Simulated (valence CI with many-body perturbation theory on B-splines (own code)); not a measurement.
# E1 transitions of Cf⁹³⁺

Computed by valence CI with perturbative core correlation (CI+MBPT): three valence electrons over a frozen Dirac-Fock core [He], a basis of 11 s, 11 p, 9 d, 7 f, 5 g, 2 h, 1 i functions for each j, with the one-electron correlation potential Σ1, the two-electron term Σ2, the three-electron term Σ3, Breit, model QED; selected CI, second order for the rest (own B-spline code, finite nucleus).

The last digits are not significant, and no measured levels were compared; by estimate large intervals hold to a few tenths of a per cent, small ones and those within an open d or f shell to about a per cent.

Lines 151 to 200 of 238 in falling wavelength, among levels below 2183.1 Ry, chosen from the strongest by gf and those to the six lowest levels. Wavelengths and rates use the calculated energies. Electric multipoles are in the length gauge, E1 and E2 with the static RPA response of the core. Weak lines are less certain than strong ones. Lines between different terms over intervals too small for the method are left out, as are lines whose strength nearly cancels. The highest levels of a list are the least certain.

Levels are named by their leading jj configuration (3d3/2^4 stands for four electrons in 3d with j = 3/2), which in mixed levels can hold well under half, so a name can repeat and another be missing. Letters in brackets count levels of one name in rising energy.

```
λ vac (Å)                          Upper                       Lower   A (s⁻¹)  S (a.u.) with core polarisation  S without
   0.6868     (2s 2p3/2 3d5/2) J=7/2 [b]          (2s 2p3/2^2) J=5/2  1.29e+15                         1.65e-03   1.66e-03
   0.5862            (2s 2p1/2 3s) J=3/2          (2s 2p1/2^2) J=1/2  2.07e+14                         8.22e-05   8.20e-05
   0.5840            (2s 2p3/2 3s) J=5/2      (2s 2p1/2 2p3/2) J=5/2  1.53e+14                         9.05e-05   9.03e-05
   0.5832            (2s 2p3/2 3s) J=1/2  (2s 2p1/2 2p3/2) J=3/2 [b]  2.59e+14                         5.07e-05   5.06e-05
   0.5830                (2s^2 3s) J=1/2          (2s^2 2p1/2) J=1/2  2.28e+14                         4.46e-05   4.44e-05
   0.5829            (2s 2p3/2 3s) J=5/2  (2s 2p1/2 2p3/2) J=3/2 [a]  1.41e+14                         8.25e-05   8.23e-05
   0.5828        (2s 2p3/2 3s) J=3/2 [a]      (2s 2p1/2 2p3/2) J=5/2  1.65e+14                         6.45e-05   6.43e-05
   0.5828        (2s 2p3/2 3s) J=3/2 [b]  (2s 2p1/2 2p3/2) J=3/2 [b]  1.10e+14                         4.32e-05   4.30e-05
   0.5720      (2p1/2 2p3/2 3p1/2) J=1/2  (2s 2p1/2 2p3/2) J=3/2 [b]  2.86e+14                         5.28e-05   5.28e-05
   0.5716     (2s 2p1/2 3p1/2) J=1/2 [a]          (2s^2 2p1/2) J=1/2  7.46e+14                         1.38e-04   1.37e-04
   0.5716      (2p1/2 2p3/2 3p1/2) J=5/2  (2s 2p1/2 2p3/2) J=3/2 [b]  1.34e+15                         7.39e-04   7.38e-04
   0.5708         (2s 2p1/2 3p1/2) J=3/2          (2s^2 2p1/2) J=1/2  1.90e+15                         6.97e-04   6.97e-04
   0.5702         (2s 2p3/2 3p1/2) J=5/2          (2s^2 2p3/2) J=3/2  1.80e+15                         9.89e-04   9.88e-04
   0.5701     (2s 2p3/2 3p1/2) J=3/2 [a]          (2s^2 2p3/2) J=3/2  7.04e+14                         2.58e-04   2.57e-04
   0.5700          (2p1/2^2 3p1/2) J=1/2          (2s 2p1/2^2) J=1/2  2.93e+15                         5.36e-04   5.36e-04
   0.5693  (2p1/2 2p3/2 3p1/2) J=3/2 [b]  (2s 2p1/2 2p3/2) J=3/2 [b]  6.84e+14                         2.49e-04   2.49e-04
   0.5688  (2p1/2 2p3/2 3p1/2) J=3/2 [a]      (2s 2p1/2 2p3/2) J=5/2  6.80e+14                         2.47e-04   2.47e-04
   0.5686     (2s 2p1/2 3p1/2) J=1/2 [b]          (2s^2 2p1/2) J=1/2  1.10e+15                         2.00e-04   2.00e-04
   0.5685      (2p1/2 2p3/2 3p1/2) J=5/2      (2s 2p1/2 2p3/2) J=5/2  1.31e+15                         7.15e-04   7.14e-04
   0.5678      (2p1/2 2p3/2 3p1/2) J=1/2  (2s 2p1/2 2p3/2) J=3/2 [a]  2.26e+15                         4.08e-04   4.08e-04
   0.5677  (2p1/2 2p3/2 3p1/2) J=3/2 [a]  (2s 2p1/2 2p3/2) J=3/2 [a]  1.31e+15                         4.73e-04   4.73e-04
   0.5674      (2p1/2 2p3/2 3p1/2) J=5/2  (2s 2p1/2 2p3/2) J=3/2 [a]  2.00e+14                         1.08e-04   1.08e-04
   0.5667         (2s 2p3/2 3p1/2) J=1/2          (2s^2 2p3/2) J=3/2  1.80e+15                         3.24e-04   3.24e-04
   0.5666     (2s 2p3/2 3p1/2) J=3/2 [b]          (2s^2 2p3/2) J=3/2  1.11e+15                         3.99e-04   3.99e-04
   0.5662  (2p1/2 2p3/2 3p1/2) J=3/2 [b]      (2s 2p1/2 2p3/2) J=5/2  1.55e+15                         5.56e-04   5.56e-04
   0.5652  (2p1/2 2p3/2 3p1/2) J=3/2 [b]  (2s 2p1/2 2p3/2) J=3/2 [a]  1.76e+14                         6.29e-05   6.29e-05
   0.5421            (2s 2p1/2 4s) J=3/2      (2s 2p1/2 2p3/2) J=5/2  2.92e+14                         9.19e-05   9.18e-05
   0.5420        (2s 2p1/2 4s) J=1/2 [a]  (2s 2p1/2 2p3/2) J=3/2 [a]  3.34e+14                         5.26e-05   5.25e-05
   0.5414                (2s^2 4s) J=1/2          (2s^2 2p3/2) J=3/2  3.57e+14                         5.59e-05   5.58e-05
   0.5396     (2s 2p1/2 3d3/2) J=3/2 [a]          (2s 2p1/2^2) J=1/2  8.46e+14                         2.62e-04   2.63e-04
   0.5392  (2p1/2 2p3/2 3d3/2) J=5/2 [b]       (2p1/2^2 2p3/2) J=3/2  6.55e+15                         3.04e-03   3.04e-03
   0.5390  (2p1/2 2p3/2 3d3/2) J=3/2 [b]       (2p1/2^2 2p3/2) J=3/2  5.84e+15                         1.81e-03   1.81e-03
   0.5386  (2p1/2 2p3/2 3d3/2) J=1/2 [b]       (2p1/2^2 2p3/2) J=3/2  6.48e+15                         1.00e-03   1.00e-03
   0.5383     (2s 2p1/2 3d3/2) J=3/2 [b]          (2s 2p1/2^2) J=1/2  6.28e+15                         1.93e-03   1.94e-03
   0.5382         (2s 2p1/2 3d3/2) J=1/2          (2s 2p1/2^2) J=1/2  6.86e+15                         1.05e-03   1.06e-03
   0.5365     (2s 2p3/2 3d3/2) J=5/2 [a]      (2s 2p1/2 2p3/2) J=5/2  2.82e+15                         1.29e-03   1.29e-03
   0.5363         (2s 2p3/2 3d3/2) J=7/2      (2s 2p1/2 2p3/2) J=5/2  5.26e+15                         3.20e-03   3.21e-03
   0.5363     (2s 2p3/2 3d3/2) J=3/2 [a]      (2s 2p1/2 2p3/2) J=5/2  1.03e+15                         3.12e-04   3.13e-04
   0.5361     (2s 2p3/2 3d3/2) J=3/2 [b]      (2s 2p1/2 2p3/2) J=1/2  2.91e+15                         8.85e-04   8.85e-04
   0.5361     (2s 2p3/2 3d3/2) J=3/2 [b]  (2s 2p1/2 2p3/2) J=3/2 [b]  2.45e+15                         7.45e-04   7.45e-04
   0.5360     (2s 2p3/2 3d3/2) J=5/2 [b]  (2s 2p1/2 2p3/2) J=3/2 [b]  5.07e+15                         2.31e-03   2.31e-03
   0.5357             (2s^2 3d3/2) J=3/2          (2s^2 2p1/2) J=1/2  5.41e+15                         1.64e-03   1.64e-03
   0.5356     (2s 2p3/2 3d3/2) J=1/2 [b]      (2s 2p1/2 2p3/2) J=1/2  4.82e+15                         7.31e-04   7.32e-04
   0.5356     (2s 2p3/2 3d3/2) J=1/2 [b]  (2s 2p1/2 2p3/2) J=3/2 [b]  6.16e+14                         9.35e-05   9.35e-05
   0.5355     (2s 2p3/2 3d3/2) J=5/2 [a]  (2s 2p1/2 2p3/2) J=3/2 [a]  2.46e+15                         1.12e-03   1.12e-03
   0.5353     (2s 2p3/2 3d3/2) J=3/2 [a]  (2s 2p1/2 2p3/2) J=3/2 [a]  4.21e+15                         1.28e-03   1.28e-03
   0.5350     (2s 2p3/2 3d3/2) J=1/2 [a]  (2s 2p1/2 2p3/2) J=3/2 [a]  5.17e+15                         7.82e-04   7.82e-04
   0.5311  (2p1/2 2p3/2 3p3/2) J=1/2 [a]  (2s 2p1/2 2p3/2) J=3/2 [b]  2.09e+14                         3.09e-05   3.08e-05
   0.5310  (2p1/2 2p3/2 3p3/2) J=3/2 [a]  (2s 2p1/2 2p3/2) J=3/2 [b]  5.30e+14                         1.57e-04   1.57e-04
   0.5306     (2s 2p1/2 3p3/2) J=3/2 [a]          (2s^2 2p1/2) J=1/2  4.00e+14                         1.18e-04   1.18e-04
```

Time and hardware: the run behind this took 2.3 min of wall time on one thread of Arm Neoverse V1. The host was shared with other jobs, which can slow a run.
